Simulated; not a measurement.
All-electron atom: At II in [Xe] 4f14 5d9.5 6s2 6p4 6d0.5 (fractional occupations, a model configuration). All-electron calculation, Dirac Kohn-Sham, PW91, spin-unpolarised, spherical densities, point nucleus; open shells fill j = l - 1/2 first. Program: a radial shooting solver on a logarithmic mesh with Libxc functionals.

Unscreened Slater integrals over Kohn-Sham orbitals (hartree). Large and small components are both included. Empty in this configuration: 6d5/2.

| integral | value |
|---|---|
| F0(6d3/2,6d3/2) | 0.20604 |
| F2(6d3/2,6d3/2) | 0.10615 |
| F0(6d3/2,6p3/2) | 0.25102 |
| F2(6d3/2,6p3/2) | 0.10735 |
| G1(6d3/2,6p3/2) | 0.11046 |
| G3(6d3/2,6p3/2) | 0.068167 |
| F0(6d3/2,6p1/2) | 0.25623 |
| G1(6d3/2,6p1/2) | 0.086042 |
| F0(6d3/2,6s1/2) | 0.26149 |
| G2(6d3/2,6s1/2) | 0.043083 |
| F0(6d3/2,6d5/2) | 0.20206 |
| F2(6d3/2,6d5/2) | 0.10402 |
| G2(6d3/2,6d5/2) | 0.10390 |
| G4(6d3/2,6d5/2) | 0.067738 |
| F0(6p3/2,6p3/2) | 0.36240 |
| F2(6p3/2,6p3/2) | 0.19690 |
| F0(6p3/2,6p1/2) | 0.38253 |
| G2(6p3/2,6p1/2) | 0.20016 |
| F0(6p3/2,6s1/2) | 0.40505 |
| G1(6p3/2,6s1/2) | 0.23827 |
| F0(6p3/2,6d5/2) | 0.24330 |
| F2(6p3/2,6d5/2) | 0.10063 |
| G1(6p3/2,6d5/2) | 0.098975 |
| G3(6p3/2,6d5/2) | 0.061303 |
| F0(6p1/2,6p1/2) | 0.40785 |
| F0(6p1/2,6s1/2) | 0.43714 |
| G1(6p1/2,6s1/2) | 0.29371 |
| F0(6p1/2,6d5/2) | 0.24792 |
| G3(6p1/2,6d5/2) | 0.047445 |
| F0(6s1/2,6s1/2) | 0.47577 |
| F0(6s1/2,6d5/2) | 0.25256 |
| G2(6s1/2,6d5/2) | 0.036251 |
| F0(6d5/2,6d5/2) | 0.19834 |
| F2(6d5/2,6d5/2) | 0.10225 |
| F4(6d5/2,6d5/2) | 0.066656 |

Cost: the run behind this needed 0.24 s of wall time on one thread of Intel Xeon Platinum 8488C. The host was shared with other jobs.
